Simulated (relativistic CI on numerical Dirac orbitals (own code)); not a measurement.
Electric-dipole transitions in Sg V

Calculated at this level of theory: Dirac-Coulomb-Breit CI, orbitals from a KLI potential per configuration, QED by a radiative potential, valence Slater integrals scaled by 0.85, P86 correlation energy added to each configuration (own radial code, finite nucleus).

Configuration list (outside the closed core [Xe] 4f14 5d10 6s2): 5f14.6p6.6d2, 5f14.6p6.6d.7s, 5f14.6p6.7s2, 5f14.6p6.6d.7p, 5f14.6p6.6d.6f, 5f14.6p6.7s.7p, 5f14.6p6.6d.6g, 5f14.6p6.6d.7d, 5f14.6p6.6f2, 5f14.6p6.6d.8s, 5f14.6p6.6d.8p, 5f14.6p6.7s.8s, 5f14.6p6.7p2, 5f14.6p6.6f.7s, 5f14.6p5.6d3, 5f14.6p6.6d.9s, 5f14.6p6.6d.8d, 5f14.6p6.5g2, 5f13.6p6.6d3, 5f14.6p6.6d.5g, 5f14.6p6.6d.9p, 5f13.6p6.6d2.7s, 5f14.6p6.6g2, 5f14.6p6.5g.7s, 5f14.6p6.7p.8s, 5f14.6p6.6f.7p, 5f13.6p6.6d2.5g, 5f14.6p6.5g.8s, 5f14.6p5.6d2.6f, 5f14.6p6.6g.7s. Double excitations out of closed p, d and f shells are left out; levels of such configurations are missing from the list, as are those of other unlisted configurations, and high levels can miss mixing partners. These lack a partner that the ground configuration has and come out too high: 5f13.6p6.6d2.7s, 5f13.6p6.6d2.5g, 5f14.6p5.6d2.6f.

```csv
λ vac (Å),Lower,Upper,A (s⁻¹),E lower (cm⁻¹),E upper (cm⁻¹)
467.66,5f14.6p6.6d.7s 3D_1 [7],5f14.6p6.6f.7s 3F°_2 [96],1.25e+10,26060.2,239890.0
483.45,5f14.6p6.6d2 3F_3 [2],5f14.6p6.6d.6f 3G°_4 [61],7.62e+09,11300.5,218149.0
484.37,5f14.6p6.6d2 3F_2 [1],5f14.6p6.6d.6f 1F°_3 [45],6.25e+09,0.0,206455.4
488.89,5f14.6p6.6d2 3F_2 [1],5f14.6p6.6d.6f 3G°_3 [44],8.00e+09,0.0,204546.9
491.89,5f14.6p6.6d2 3F_2 [1],5f14.6p6.6d.6f 3F°_2 [42],5.78e+09,0.0,203297.3
494.04,5f14.6p6.6d2 1D_2 [4],5f14.6p6.6d.6f 3F°_3 [64],7.35e+09,16477.5,218891.8
495.94,5f14.6p6.6d2 3F_4 [5],5f14.6p6.6d.6f 3G°_5 [66],1.18e+10,18227.2,219866.0
498.26,5f14.6p6.6d.7s 3D_3 [11],5f14.6p6.6f.7s 3F°_4 [97],1.40e+10,39359.7,240059.2
504.94,5f14.6p6.6d2 1G_4 [9],5f14.6p6.6d.6f 1H°_5 [78],1.83e+10,29427.9,227470.7
518.71,5f14.6p6.6d2 3F_3 [2],5f14.6p6.6d.6f 3H°_4 [43],6.24e+09,11300.5,204087.4
525.07,5f14.6p6.6d.7s 3D_2 [10],5f14.6p6.6d.6f 3D°_3 [69],7.85e+09,31935.9,222385.1
530.90,5f14.6p6.6d2 3F_4 [5],5f14.6p6.6d.6f 3H°_5 [46],4.39e+09,18227.2,206584.9
907.77,5f14.6p6.6d2 1G_4 [9],5f14.6p6.6d.7p 3D°_3 [27],3.69e+09,29427.9,139587.5
909.99,5f14.6p6.6d.7p 3F°_2 [15],5f14.6p6.6d.7d 3G_3 [34],4.73e+09,86434.5,196325.4
912.68,5f14.6p6.6d.7p 3F°_3 [18],5f14.6p6.6d.7d 3F_4 [55],3.49e+09,104550.1,214117.1
927.29,5f14.6p6.6d2 3F_4 [5],5f14.6p6.6d.7p 3F°_3 [22],2.39e+09,18227.2,126068.3
937.02,5f14.6p6.6d.7s 3D_2 [10],5f14.6p6.6d.7p 3P°_2 [26],3.63e+09,31935.9,138657.1
1015.4,5f14.6p6.6d.7s 3D_2 [8],5f14.6p6.6d.7p 3F°_3 [22],2.25e+09,27587.1,126068.3
1017.5,5f14.6p6.6d.7s 3D_3 [11],5f14.6p6.6d.7p 3F°_4 [25],3.26e+09,39359.7,137636.1
1262.2,5f14.6p6.6d.7p 3D°_3 [27],5f14.6p6.6d.7d 3F_4 [63],2.70e+09,139587.5,218816.1
1279.2,5f14.6p6.6d.7p 3D°_2 [21],5f14.6p6.6d.7d 3F_3 [37],2.76e+09,122814.5,200990.9
1285.0,5f14.6p6.6d.7p 3F°_4 [25],5f14.6p6.6d.7d 3G_5 [57],3.29e+09,137636.1,215458.8
1300.5,5f14.6p6.6d.7p 3F°_3 [22],5f14.6p6.6d.7d 3G_4 [41],2.83e+09,126068.3,202962.0
1414.5,5f14.6p6.6d.6f 3H°_4 [39],5f14.6p6.6d.5g 3I_5 [231],2.05e+09,202432.9,273130.9
1416.7,5f14.6p6.6d.6f 3H°_6 [60],5f14.6p6.6d.5g 3I_7 [348],3.91e+09,217392.9,287979.6
1417.9,5f14.6p6.6d.6f 1G°_4 [58],5f14.6p6.6d.5g 1H_5 [332],3.30e+09,216089.9,286616.7
1477.8,5f14.6p6.6d.6f 3G°_3 [44],5f14.6p6.6d.5g 3H_4 [225],2.83e+09,204546.9,272214.0
1490.1,5f14.6p6.6d.6f 3G°_5 [66],5f14.6p6.6d.5g 3H_6 [337],2.48e+09,219866.0,286977.9
1494.2,5f14.6p6.6d.6f 3H°_5 [46],5f14.6p6.6d.5g 3I_6 [237],2.95e+09,206584.9,273511.9
1517.7,5f14.6p6.6d.6f 1F°_3 [45],5f14.6p6.6d.5g 1G_4 [227],2.23e+09,206455.4,272346.5
```

Terms are leading LS components. Brackets give the number of a level in order of energy, since labels repeat. The list gives strong lines, with weight on those to low levels, without lines whose two gauges differ by over a factor of 2.5, among the lowest 400 of 2296 levels, so that lines to higher ones, which can be the strongest, are missing. Levels whose partners in the same complex of configurations lie outside the list can be far off, and so can their lines. Rates are taken at the computed energies, electric ones in the length gauge.

At this charge configurations can still be misplaced by up to about 7 % of their energy. Levels and lines within the n = 5 or 6 shells can be off by up to 10 % or somewhat more, and those that change n by about 2 %, since core polarisation is missing.

LS names give the leading component of a level, which can be under half, so a name can repeat, a term be missing and a line seem to break the LS rules.

Run time: the calculation behind this took 6.7 s of wall time on one thread of AMD EPYC 7R43 (Zen 3). The host was shared with other jobs, which can slow a run.
